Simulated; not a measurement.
Reaction (redistribution): `O[SiH2]CS` + `[F][GeH2][SiH2][SiH3]` → `O[SiH2][GeH2][F]` + `[SiH3][SiH2]CS`

Program: an electronic-structure code. Geometries: PBE0-D4/def2-TZVP. ΔE: electronic, gas phase. CCSD(T)/CBS is the MP2 limit (def2-TZVPP, def2-QZVPP) plus CCSD(T) − MP2 in def2-TZVPP, frozen cores. DFT in def2-TZVPP. B3LYP here is the variant with VWN-RPA as its local correlation; programs differ in this. For Ge outer-core shells are correlated without core-valence functions, which leaves a few kJ/mol of doubt a bond. Scalar relativity is left out up to krypton. Each species was taken in one conformer, which may not be the lowest.

```json
{"level": "r2SCAN-D4", "ΔE (kJ/mol)": "26.0", "difference from CCSD(T)/CBS": "-0.1"}
{"level": "PBE0-D4", "ΔE (kJ/mol)": "26.1", "difference from CCSD(T)/CBS": "0.0"}
{"level": "ωB97X-V", "ΔE (kJ/mol)": "24.7", "difference from CCSD(T)/CBS": "-1.4"}
{"level": "B3LYP", "ΔE (kJ/mol)": "22.5", "difference from CCSD(T)/CBS": "-3.6"}
{"level": "MP2/def2-TZVPP", "ΔE (kJ/mol)": "28.1", "difference from CCSD(T)/CBS": "2.0"}
{"level": "CCSD/def2-TZVPP", "ΔE (kJ/mol)": "27.1", "difference from CCSD(T)/CBS": "1.0"}
{"level": "CCSD(T)/def2-TZVPP", "ΔE (kJ/mol)": "27.4", "difference from CCSD(T)/CBS": "1.3"}
{"level": "HF/def2-QZVPP", "ΔE (kJ/mol)": "26.3", "difference from CCSD(T)/CBS": "0.2"}
{"level": "SCS-MP2/def2-QZVPP", "ΔE (kJ/mol)": "25.9", "difference from CCSD(T)/CBS": "-0.2"}
{"level": "CCSD/CBS(def2)", "ΔE (kJ/mol)": "25.9", "difference from CCSD(T)/CBS": "-0.2"}
{"level": "CCSD(T)/CBS", "ΔE (kJ/mol)": "26.1", "difference from CCSD(T)/CBS": "0"}
```

Largest T1 diagnostic among the species: 0.013.

CCSD(T)/CBS has its own doubt, a few kJ/mol and more with outer-core shells, so smaller differences from it don't rank the levels.

Wall times of runs on species here (9 to 12 atoms): PBE0-D4/def2-TZVPP single point (4 runs), 1.4 to 3.6 s each on 2 to 4 threads; wB97X-V/def2-TZVPP single point (4 runs), 2.9 to 8 s each on 2 to 4 threads; PBE0-D4/def2-TZVP relaxation (4 runs), 14 to 39 s each on 2 to 4 threads; PBE0-D4/def2-TZVP vibrational analysis, 2.3 min on 2 threads. They ran on various AMD EPYC, Arm Neoverse and Intel Xeon processors. The hosts were shared, so the times are rough. The program was a development build.
